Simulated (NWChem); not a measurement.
Molecule: GaNH$_{6}$O$_{2}$; SMILES of its parts N.[OH][GaH][OH]

```xyz
10

Ga     0.1985    -0.1128    -0.3610
H      0.2703    -0.1945    -1.9278
O      1.1615     1.1427     0.5411
H      1.8190     0.7674     1.1332
O     -0.1193    -1.5980     0.6424
H      0.0488    -2.4289     0.1901
N     -1.5841     0.8522     0.1863
H     -2.0749     0.1966     0.7958
H     -2.2268     1.2010    -0.5224
H     -1.2387     1.6305     0.7517
```
Atoms are numbered in this order, from 1.

Program: NWChem. Medium grid unless said otherwise, to which SCAN and Minnesota functionals are sensitive. Geometry: optimised at PBE0/def2-SVP.

For level PBE/def2-SVP:

```yaml
highest occupied level (eV): -5.46
orbital gap (eV): 5.39
```

### Question
What are these values for level M06-2X/def2-SVP?

### Answer
The highest occupied level (eV) is -8.73. The orbital gap (eV) comes out as 10.28.
